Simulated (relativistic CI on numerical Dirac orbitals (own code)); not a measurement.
# Forbidden lines of Cn³⁹⁺

Computed by Dirac-Coulomb-Breit CI, separate exchange-only KLI orbitals for each configuration, model QED, unscaled Slater integrals (own radial code, finite nucleus).

CI space (outside the closed core [Kr] 4d10 4f14): 5s²5p⁶5d⁵, 5s²5p⁶5d⁴5f, 5s²5p⁵5d⁶, 5s²5p⁶5d⁴5g, 5s²5p⁶5d⁴6s, 5s²5p⁵5d⁵5f, 5s5p⁶5d⁶, 5s²5p⁶5d³5f6s, 5s²5p⁶5d⁴6p, 5s²5p⁵5d⁵5g, 5s5p⁶5d⁵5f, 5s²5p⁶5d³6s6p, 5s²5p⁶5d⁴6d, 5s²5p⁶5d⁴7s, 5s²5p⁶5d³6s², 5s²5p⁶5d²5f6s², 5s²5p⁶5d²5g6s², 5s²5p⁵5d³5f6s², 5p⁶5d⁷, 5p⁵5d⁸, 5p⁵5d⁷5f. Double excitations out of closed p, d and f shells are left out; levels of such configurations are missing from the list, as are those of other unlisted configurations, and high levels can miss mixing partners. These lack a partner that the ground configuration has and come out too high: 5s²5p⁵5d⁵5g.

```
λ vac (Å)                  Lower                  Upper  Type   A (s⁻¹)        gf  Branching (%)
   277.52    5s²5p⁶5d⁵ ⁶S5/2 [2]   5s²5p⁶5d⁵ ⁴P3/2 [18]    M1  3.09e+05  1.43e-05           26.2
   279.65    5s²5p⁶5d⁵ ²G9/2 [6]   5s²5p⁶5d⁵ ²G7/2 [24]    M1  1.55e+05  1.45e-05           38.4
   280.09    5s²5p⁶5d⁵ ²F7/2 [8]   5s²5p⁶5d⁵ ²G9/2 [25]    M1  1.63e+05  1.91e-05           76.1
   280.28    5s²5p⁶5d⁵ ⁴G7/2 [3]   5s²5p⁶5d⁵ ⁴F5/2 [22]    M1  2.54e+05  1.79e-05           31.2
   288.83    5s²5p⁶5d⁵ ⁴G7/2 [3]   5s²5p⁶5d⁵ ²H9/2 [19]    M1  1.15e+05  1.44e-05           15.4
   288.87  5s²5p⁶5d⁵ ⁴G11/2 [13]  5s²5p⁶5d⁵ ²H11/2 [30]    M1  5.53e+05  8.30e-05           56.9
   291.59   5s²5p⁶5d⁵ ⁴D7/2 [12]   5s²5p⁶5d⁵ ²F7/2 [29]    M1  3.45e+05  3.52e-05           27.4
   293.02   5s²5p⁶5d⁵ ⁶S5/2 [11]   5s²5p⁶5d⁵ ⁴P5/2 [28]    M1  1.36e+06  1.05e-04           74.8
   293.09   5s²5p⁶5d⁵ ⁴G9/2 [14]  5s²5p⁶5d⁵ ²H11/2 [30]    M1  1.73e+05  2.68e-05           17.8
   293.61   5s²5p⁶5d⁵ ²H11/2 [4]   5s²5p⁶5d⁵ ²H9/2 [19]    M1  1.36e+05  1.76e-05           18.2
   298.31   5s²5p⁶5d⁵ ⁴G9/2 [14]   5s²5p⁶5d⁵ ²F7/2 [29]    M1  4.03e+05  4.30e-05           31.9
   302.24    5s²5p⁶5d⁵ ⁶S5/2 [2]   5s²5p⁶5d⁵ ⁴D7/2 [12]    M1  1.76e+05  1.93e-05           24.6
   305.36    5s²5p⁶5d⁵ ⁴G7/2 [3]   5s²5p⁶5d⁵ ²F5/2 [17]    M1  2.25e+05  1.88e-05           33.7
   306.19    5s²5p⁶5d⁵ ²G9/2 [6]   5s²5p⁶5d⁵ ²H9/2 [19]    M1  4.26e+05  5.98e-05           56.6
   309.81    5s²5p⁶5d⁵ ⁴D3/2 [5]   5s²5p⁶5d⁵ ⁴P3/2 [18]    M1  5.60e+05  3.22e-05           47.6
   310.88   5s²5p⁶5d⁵ ⁴P3/2 [18]   5s²5p⁶5d⁵ ⁴D3/2 [31]    M1  6.16e+05  3.57e-05           39.6
   315.83   5s²5p⁶5d⁵ ⁴D7/2 [12]   5s²5p⁶5d⁵ ⁴P5/2 [28]    M1  2.96e+05  2.66e-05           16.3
   317.29    5s²5p⁶5d⁵ ²F7/2 [8]   5s²5p⁶5d⁵ ⁴F5/2 [22]    M1  2.44e+05  2.21e-05           30.0
   317.98    5s²5p⁶5d⁵ ²D5/2 [1]    5s²5p⁶5d⁵ ⁴D3/2 [5]    M1  6.04e+05  3.66e-05          100.0
   319.29    5s²5p⁶5d⁵ ⁴D3/2 [5]   5s²5p⁶5d⁵ ⁴D1/2 [16]    M1  6.20e+05  1.90e-05           69.0
   319.80   5s²5p⁶5d⁵ ²H11/2 [4]  5s²5p⁶5d⁵ ²I13/2 [15]    M1  9.43e+04  2.02e-05           98.8
   324.23    5s²5p⁶5d⁵ ²D5/2 [1]    5s²5p⁶5d⁵ ⁴G7/2 [3]    M1  2.91e+05  3.67e-05           99.5
   325.64    5s²5p⁶5d⁵ ⁴G7/2 [3]   5s²5p⁶5d⁵ ⁴G9/2 [14]    M1  2.46e+05  3.92e-05           51.4
   326.57    5s²5p⁶5d⁵ ⁶S5/2 [2]   5s²5p⁶5d⁵ ⁶S5/2 [11]    M1  1.11e+06  1.07e-04           90.7
   331.74   5s²5p⁶5d⁵ ²H11/2 [4]   5s²5p⁶5d⁵ ⁴G9/2 [14]    M1  1.59e+05  2.62e-05           33.2
   334.05    5s²5p⁶5d⁵ ⁴G7/2 [3]   5s²5p⁶5d⁵ ⁴D7/2 [12]    M1  2.57e+05  3.45e-05           36.0
   337.31   5s²5p⁶5d⁵ ²H11/2 [4]  5s²5p⁶5d⁵ ⁴G11/2 [13]    M1  4.08e+05  8.36e-05           85.3
   337.78    5s²5p⁶5d⁵ ²D5/2 [7]   5s²5p⁶5d⁵ ²F5/2 [17]    M1  2.33e+05  2.39e-05           35.1
   357.49    5s²5p⁶5d⁵ ²G9/2 [6]   5s²5p⁶5d⁵ ⁴D7/2 [12]    M1  1.61e+05  2.46e-05           22.4
   361.11    5s²5p⁶5d⁵ ²D5/2 [1]    5s²5p⁶5d⁵ ⁶S5/2 [2]    M1  6.40e+05  7.51e-05          100.0
```

Terms are leading LS components. Brackets give the number of a level in order of energy, since labels repeat. The list gives strong lines, with weight on those to low levels, among the lowest 400 of 10734 levels, so that lines to higher ones, which can be the strongest, are missing. Levels whose partners in the same complex of configurations lie outside the list can be far off, and so can their lines. Rates are taken at the computed energies, electric ones in the length gauge.

At this charge energies of transitions that change n are usually good to better than 1 %, and those within a shell (Δn = 0) to a few per cent. Terms inside the open d or f shell come out 10 to 20 % too wide with unscaled integrals.

LS names give the leading component of a level, which can be under half, so a name can repeat, a term be missing and a line seem to break the LS rules.

Cost: the run behind this took 32 s of wall time on one thread of Arm Neoverse N1. The host was shared, so the time is rough.
